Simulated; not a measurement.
Reaction (redistribution): `[CH3][SnH]([F])[SiH2]F` + `CSC(F)[SiH3]` → `C[S][SnH]([CH3])[F]` + `F[SiH2]C(F)[SiH3]`

Isolated molecules relaxed with PBE0-D4/def2-TZVP; ΔE leaves out vibrations. CCSD(T)/CBS adds triple-zeta CCSD(T) − MP2 to the extrapolated MP2 energy (def2 sets, frozen cores). DFT in def2-TZVPP. Elements past krypton have def2 core potentials. For Sn outer-core shells are correlated without core-valence functions, which leaves a few kJ/mol of doubt a bond. One conformer a species, not always the lowest.

`[CH3][SnH]([F])[SiH2]F`:

Z-matrix (Å, degrees):
```
C
Sn 1 2.129
H 1 1.090 2 108.8
H 1 1.091 2 110.3 3 -120.0
H 1 1.089 2 109.5 3 119.7
F 2 1.938 1 103.8 3 -53.9
Si 2 2.580 1 116.5 3 -167.6
H 2 1.713 1 112.8 3 57.4
F 7 1.606 2 108.4 1 26.9
H 7 1.483 2 111.4 1 146.1
H 7 1.486 2 111.2 1 -91.2
```

`CSC(F)[SiH3]`:

Cartesian coordinates in Å:
```
C -0.979 0.941 1.861
S 0.343 0.994 0.638
C 0.089 -0.541 -0.214
F 0.518 -1.642 0.534
Si 1.013 -0.487 -1.880
H -0.897 1.850 2.456
H -0.860 0.077 2.515
H -1.957 0.920 1.378
H -0.985 -0.683 -0.383
H 0.249 0.381 -2.812
H 2.377 0.058 -1.673
H 1.088 -1.867 -2.419
```

`C[S][SnH]([CH3])[F]`:

Cartesian coordinates in Å:
```
C -0.838 -0.986 -1.692
S -1.893 -0.750 -0.228
Sn -0.243 -0.089 1.352
C 1.067 1.420 0.631
F 0.937 -1.610 1.542
H -1.495 -1.333 -2.489
H -0.372 -0.053 -2.007
H -0.078 -1.745 -1.510
H -0.973 0.128 2.875
H 0.508 2.328 0.409
H 1.557 1.061 -0.274
H 1.822 1.628 1.388
```

`F[SiH2]C(F)[SiH3]`:

Cartesian coordinates in Å:
```
F 1.848 0.771 1.320
Si 0.911 -0.524 1.229
C -0.669 -0.024 0.330
F -1.502 -1.162 0.348
Si -0.457 0.565 -1.460
H 0.603 -0.984 2.603
H 1.630 -1.572 0.467
H -1.175 0.766 0.902
H 0.235 -0.485 -2.249
H -1.788 0.846 -2.054
H 0.364 1.803 -1.435
```

CCSD(T)/CBS gives -73.7 kJ/mol.

Task: Another level gave -73.4 kJ/mol. Which?
A. ωB97X-V/def2-TZVPP
B. HF/def2-TZVPP
C. PBE/def2-TZVPP
D. CCSD/def2-TZVPP

Result: D. CCSD/def2-TZVPP -73.4, PBE -55.0, ωB97X-V -68.0, HF/def2-TZVPP -79.8 kJ/mol.

Largest T1 diagnostic among the species: 0.013.

The D4 term adds −3.5 kJ/mol with B3LYP and −2.0 kJ/mol with PBE0; it sums over pairs of atoms, weighted by their polarisabilities, and B3LYP, whose exchange is more repulsive, gets the larger term. From PBE to PBE0 (25 % exact exchange), in def2-TZVPP and without D4, ΔE moves by −5.8 kJ/mol. In def2-TZVPP, CCSD(T) changes the Hartree–Fock value by +7.2 kJ/mol (the triples alone add +0.9 kJ/mol) and MP2 changes it by +4.2 kJ/mol.

B3LYP here is the variant with VWN-RPA as its local correlation; programs differ in this.

CCSD(T)/CBS has its own doubt, a few kJ/mol and more with outer-core shells, so smaller differences from it don't rank the levels.

Wall times of runs on species here (11 to 12 atoms): PBE0-D4/def2-TZVPP single point (4 runs), 3.3 to 6 s each on 2 to 4 threads, plus one NVIDIA H100 GPU for one of the runs; wB97X-V/def2-TZVPP single point (4 runs), 8.5 to 13 s each on 2 to 4 threads, plus one NVIDIA H100 GPU for one of the runs; PBE0-D4/def2-TZVP relaxation (4 runs), 24 to 41 s each on 2 to 4 threads, plus one NVIDIA H100 GPU for 2 of the runs; CCSD(T)/def2-TZVPP single point (4 runs), 3.6 s to 4 min each on 2 to 4 threads, plus one NVIDIA H100 GPU for 2 of the runs; PBE0-D4/def2-TZVP vibrational analysis, 2.8 min on one NVIDIA H100 GPU, with 2 threads. They ran on AMD EPYC 7R13 or Arm Neoverse V1. The hosts and some GPUs were shared, and the program was a development build.
